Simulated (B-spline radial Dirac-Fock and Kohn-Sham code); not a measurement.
## How the binding energies of Pu add up

System: the free plutonium atom, configuration [Rn] 5f6 6d1 7s1 (an excited configuration); nuclear rms radius 5.8948 fm (A = 244).

The computed values come from an atomic code on a B-spline grid: Dirac-Fock (average of configuration) total-energy differences with a finite nucleus, the Breit interaction including its frequency dependence, and self-energy and vacuum-polarisation corrections. Correlation energy is missing from these numbers. Energies are counted from the vacuum level. Subshells whose hole state is unreliable or did not converge are left out.

All terms are in eV, carry their sign (relaxation lowers the binding energy) and add up to the binding energy; ⟨r⟩ is the mean radius of the orbital in the initial state.

| subshell | −ε (Koopmans) | relaxation | Gaunt | retardation | QED | binding energy | ⟨r⟩ (bohr) |
| --- | --- | --- | --- | --- | --- | --- | --- |
| K (1s) | 122686.7 | -109.78 | -572.92 | 55.54 | -276.69 | 121782.9 | 0.013 |
| L1 (2s) | 23293.3 | -67.17 | -70.39 | 5.51 | -46.42 | 23114.8 | 0.055 |
| L2 (2p1/2) | 22452.7 | -73.12 | -118.56 | 11.14 | -4.10 | 22268.1 | 0.044 |
| L3 (2p3/2) | 18186.8 | -66.65 | -74.30 | 17.91 | -6.16 | 18057.6 | 0.055 |
| M1 (3s) | 6005.9 | -39.73 | -14.04 | 1.11 | -10.91 | 5942.3 | 0.142 |
| M2 (3p1/2) | 5623.6 | -41.38 | -23.63 | 1.80 | -1.30 | 5559.1 | 0.134 |
| M3 (3p3/2) | 4625.3 | -37.79 | -14.31 | 3.64 | -1.67 | 4575.2 | 0.152 |
| M4 (3d3/2) | 4025.8 | -41.58 | -10.54 | 1.04 | 0.74 | 3975.4 | 0.131 |
| M5 (3d5/2) | 3827.1 | -40.42 | -7.40 | 1.14 | 0.25 | 3780.7 | 0.137 |
| N1 (4s) | 1594.3 | -20.39 | -3.25 | 0.26 | -2.92 | 1568.0 | 0.309 |
| N2 (4p1/2) | 1419.6 | -20.57 | -5.57 | 0.41 | -0.28 | 1393.6 | 0.307 |
| N3 (4p3/2) | 1153.3 | -18.66 | -3.03 | 0.88 | -0.39 | 1132.1 | 0.343 |
| N4 (4d3/2) | 874.9 | -18.98 | -1.75 | 0.14 | 0.22 | 854.6 | 0.339 |
| N5 (4d5/2) | 825.9 | -18.43 | -0.99 | 0.17 | 0.10 | 806.8 | 0.350 |
| N6 (4f5/2) | 458.9 | -19.34 | 0.06 | -0.10 | 0.20 | 439.7 | 0.337 |
| N7 (4f7/2) | 446.1 | -19.03 | 0.40 | -0.09 | 0.15 | 427.5 | 0.343 |
| O1 (5s) | 370.1 | -10.01 | -0.72 | 0.05 | -0.73 | 358.7 | 0.644 |
| O2 (5p1/2) | 298.8 | -9.65 | -1.20 | 0.08 | -0.05 | 288.0 | 0.669 |
| O3 (5p3/2) | 234.6 | -8.58 | -0.58 | 0.19 | -0.07 | 225.5 | 0.745 |
| O4 (5d3/2) | 127.0 | -7.63 | -0.20 | 0.01 | 0.06 | 119.2 | 0.831 |
| O5 (5d5/2) | 117.1 | -7.30 | -0.06 | 0.02 | 0.04 | 109.8 | 0.859 |
| O6,7 (5f) | 6.87 | -4.05 | 0.10 | -0.02 | 0.03 | 2.94 | 1.421 |
| P2 (6p1/2) | 35.89 | -2.95 | -0.19 | 0.01 | 0.00 | 32.76 | 1.609 |
| P3 (6p3/2) | 25.00 | -2.28 | -0.07 | 0.03 | -0.01 | 22.67 | 1.865 |
| P4,5 (6d) | 3.12 | -0.30 | 0.00 | 0.00 | 0.01 | 2.82 | 4.131 |
| Q1 (7s) | 5.20 | -0.28 | -0.01 | 0.00 | -0.01 | 4.90 | 4.519 |

For the deepest level, K (1s), the Breit terms make up -0.425 % of the binding energy, QED -0.227 % and orbital relaxation -0.090 %.

Spin-orbit splittings: 2p 4210.4 eV, 3p 983.9 eV, 3d 194.7 eV, 4p 261.6 eV, 4d 47.78 eV, 4f 12.24 eV, 5p 62.49 eV, 5d 9.39 eV.
